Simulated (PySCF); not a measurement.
# A survey of ¹⁷O NMR shifts

Method: shielding tensors at PBE0/pcSseg-1 (GIAO), structure optimised with GFN2-xTB, in PySCF 2.14 (fast rotation and ring inversion assumed for equivalent nuclei, no relativistic terms, no solvent model, one conformer).

Shieldings were converted by a linear fit to measured shifts: ¹⁷O (scatter 10.7 ppm rms, 12.2 ppm with the 3 outliers that the fit left out vs liquid water, solution or neat liquid). A few per cent of atoms miss by over 2 rms, more outside the fitted compound classes.

Task: Give the ¹⁷O shifts of `CC(=O)OC(C)C`, `CCOC1=COC=CC1`, `COc1ccccc1C(=O)Cl`, `CC/C=C\C(=O)Cl`, `C=C[C@H]1OCC12COC2`.

Result: 
```json
{"compound": "[CH3:1][C:2](=[O:3])[O:4][CH:5]([CH3:6])[CH3:7]", "environment": "O3: ester carbonyl oxygen", "δ (ppm)": "368.9"}
{"compound": "[CH3:1][C:2](=[O:3])[O:4][CH:5]([CH3:6])[CH3:7]", "environment": "O4: ester alkoxy oxygen", "δ (ppm)": "177.7"}
{"compound": "[CH3:1][CH2:2][O:3][C:4]1=[CH:5][O:6][CH:7]=[CH:8][CH2:9]1", "environment": "O6: ether oxygen", "δ (ppm)": "89.3"}
{"compound": "[CH3:1][CH2:2][O:3][C:4]1=[CH:5][O:6][CH:7]=[CH:8][CH2:9]1", "environment": "O3: ether oxygen", "δ (ppm)": "67.5"}
{"compound": "[CH3:1][O:2][c:3]1[cH:4][cH:5][cH:6][cH:7][c:8]1[C:9](=[O:10])[Cl:11]", "environment": "O10: carbonyl oxygen", "δ (ppm)": "496.4"}
{"compound": "[CH3:1][O:2][c:3]1[cH:4][cH:5][cH:6][cH:7][c:8]1[C:9](=[O:10])[Cl:11]", "environment": "O2: ether oxygen", "δ (ppm)": "76.5"}
{"compound": "CC/C=C\\C(=O)Cl", "environment": "carbonyl oxygen", "δ (ppm)": "490.8"}
{"compound": "[CH2:1]=[CH:2][C@H:3]1[O:4][CH2:5][C:6]12[CH2:7][O:8][CH2:9]2", "environment": "O4: ether oxygen", "δ (ppm)": "-8.5"}
{"compound": "[CH2:1]=[CH:2][C@H:3]1[O:4][CH2:5][C:6]12[CH2:7][O:8][CH2:9]2", "environment": "O8: ether oxygen", "δ (ppm)": "-39.8"}
```

Task: Match the shifts 551.9, 488.9, 350.2 ppm to `C#CCC(=O)C(C)C`, `Cc1cccc(C(=O)F)c1`, `CCC(CC)C(=O)Cl`.

Result: 551.9: C#CCC(=O)C(C)C (ketone oxygen); 488.9: CCC(CC)C(=O)Cl (carbonyl oxygen); 350.2: Cc1cccc(C(=O)F)c1 (carbonyl oxygen).

Timing: 8 timed runs behind this (PBE0/pcSseg-1 NMR shielding; inputs of 14 to 19 atoms) took 16 to 77 s of wall time each (median 40 s), on one thread of Arm Neoverse V1 or Arm Neoverse V2 (where recorded). Some hosts were shared with other jobs, which can slow a run.
